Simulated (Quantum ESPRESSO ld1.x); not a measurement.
Values are calculated unless marked as measured or tabulated.
Cf V, 94 electrons, occupied as [Rn] 5f8. Level of theory: non-relativistic Kohn-Sham, LDA (Slater exchange, VWN5 correlation), spin-polarised, spherical densities, point nucleus; open shells are filled with parallel spins first; relativity is left out, which matters for an element this heavy (ld1.x of Quantum ESPRESSO 7.5).

Radial electron density D(r) = 4 pi r^2 rho(r):

| r (bohr) | D(r) (e/bohr) | spin D(r) |
|---|---|---|
| 0.0005914 | 2.662 | -0.00000138 |
| 0.0006885 | 3.539 | -0.00000184 |
| 0.0007952 | 4.623 | -0.00000241 |
| 0.0009183 | 6.019 | -0.00000312 |
| 0.001069 | 7.920 | -0.00000411 |
| 0.001235 | 10.23 | -0.00000531 |
| 0.001426 | 13.14 | -0.00000682 |
| 0.001647 | 16.78 | -0.00000871 |
| 0.001917 | 21.57 | -0.0000112 |
| 0.002214 | 27.15 | -0.0000141 |
| 0.002557 | 33.86 | -0.0000176 |
| 0.002977 | 42.28 | -0.0000219 |
| 0.003438 | 51.54 | -0.0000267 |
| 0.00397 | 61.98 | -0.0000322 |
| 0.004622 | 74.02 | -0.0000384 |
| 0.005338 | 85.96 | -0.0000449 |
| 0.006164 | 97.81 | -0.0000517 |
| 0.007119 | 108.7 | -0.0000588 |
| 0.008288 | 118.3 | -0.0000671 |
| 0.009571 | 124.5 | -0.0000767 |
| 0.01105 | 127.4 | -0.0000908 |
| 0.01287 | 126.9 | -0.000116 |
| 0.01486 | 123.9 | -0.000158 |
| 0.01716 | 120.3 | -0.000232 |
| 0.01998 | 118.9 | -0.000367 |
| 0.02308 | 122.4 | -0.000570 |
| 0.02665 | 132.3 | -0.000857 |
| 0.03078 | 147.6 | -0.00118 |
| 0.03583 | 165.9 | -0.00133 |
| 0.04138 | 179.6 | -0.000617 |
| 0.04779 | 184.6 | 0.00260 |
| 0.05563 | 178.9 | 0.0128 |
| 0.06425 | 168.0 | 0.0368 |
| 0.0742 | 160.0 | 0.0882 |
| 0.08638 | 162.3 | 0.195 |
| 0.09976 | 173.2 | 0.375 |
| 0.1152 | 181.7 | 0.655 |
| 0.1331 | 176.1 | 1.04 |
| 0.1549 | 154.0 | 1.50 |
| 0.1789 | 131.5 | 1.88 |
| 0.2066 | 123.8 | 2.04 |
| 0.2405 | 132.3 | 1.80 |
| 0.2778 | 138.5 | 1.17 |
| 0.3208 | 125.5 | 0.416 |
| 0.3735 | 92.74 | -0.0208 |
| 0.4313 | 62.64 | 0.402 |
| 0.4981 | 48.23 | 1.81 |
| 0.5752 | 47.41 | 3.89 |
| 0.6697 | 47.88 | 5.99 |
| 0.7734 | 41.77 | 7.12 |
| 0.8932 | 31.38 | 7.07 |
| 1.04 | 21.69 | 5.97 |
| 1.201 | 16.00 | 4.41 |
| 1.387 | 12.44 | 2.83 |
| 1.615 | 9.135 | 1.49 |
| 1.865 | 5.957 | 0.656 |
| 2.153 | 3.234 | 0.220 |
| 2.487 | 1.416 | 0.0474 |
| 2.895 | 0.4543 | 0.000787 |
| 3.344 | 0.1166 | -0.00303 |
| 3.861 | 0.02196 | -0.00116 |
| 4.495 | 0.002571 | -0.000210 |
| 5.192 | 0.0002232 | -0.0000246 |

D(r) has 5 maxima, at r = 0.0116, 0.0478, 0.118, 0.273, 0.633 bohr, and minima at 0.0195, 0.0779, 0.203, 0.540 bohr, inside which lie 1.90, 11.42, 31.11, 62.41 electrons.

Time and hardware: the run behind this took 1 s (wall time) on one thread (processor not recorded).
